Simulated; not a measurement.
Reactions of `C=CCC`.

Gas-phase electronic energies from the program, PBE0-D4/def2-TZVP geometries. CCSD(T)/CBS is the MP2 limit (def2-TZVPP, def2-QZVPP) plus CCSD(T) − MP2 in def2-TZVPP, frozen cores. This one scheme is used for every species. DFT in def2-TZVPP. For As, Ge outer-core shells are correlated without core-valence functions, which leaves a few kJ/mol of doubt a bond. Scalar relativity is left out up to krypton. Each species was taken in one conformer, which may not be the lowest.

```
                                                 reaction  PBE-D4 (kJ/mol)  ωB97M-V (kJ/mol)  CCSD/CBS(def2) (kJ/mol)
                  `C=CCC` + `C=CCS` → `C=CCSC=C` + ethane              -16                -6                       -2
  `C=CCC` + `N[SiH2][AlH2]` → `C=CN[SiH2][AlH2]` + ethane              -73               -59                      -38
                   `C=CCC` + `CCCCN` → `CCCCNC` + propene               22                24                       26
               `C=CCC` + `OB(O)S` → `CCSB(O)O` + ethylene               10                11                       11
    `C=CCC` + `[SiH3][AsH2]` → `CC[AsH][SiH3]` + ethylene                7                 7                        5
                            `C=CCC` + NH₃ → `C=CCN` + CH₄               32                33                       36
`C=CCC` + `[NH2][GeH2][Cl]` → `C[NH][GeH2][Cl]` + propene               34                37                       38
                  `C=CCC` + `OB(O)O` → `C=CCOB(O)O` + CH₄               38                38                       42
```

Give the CCSD(T)/CBS values in the same order. (Best estimate.)

Computed: -6, -46, 26, 9, 3, 36, 38, 42 kJ/mol.

Largest T1 diagnostic: 0.016, for `C=CN[SiH2][AlH2]`.

Wall times of runs on species here (4 to 19 atoms): PBE-D4/def2-TZVPP single point (21 runs), 0.3 to 12 s each on 2 to 4 threads, plus one NVIDIA H100 GPU for 4 of the runs; PBE0-D4/def2-TZVP vibrational analysis (14 runs), 1.7 s to 3.4 min each on 2 to 4 threads. They ran on various AMD EPYC, Arm Neoverse and Intel Xeon processors (where recorded). Some hosts and some GPUs were shared, so the times are rough. The program was a development build.
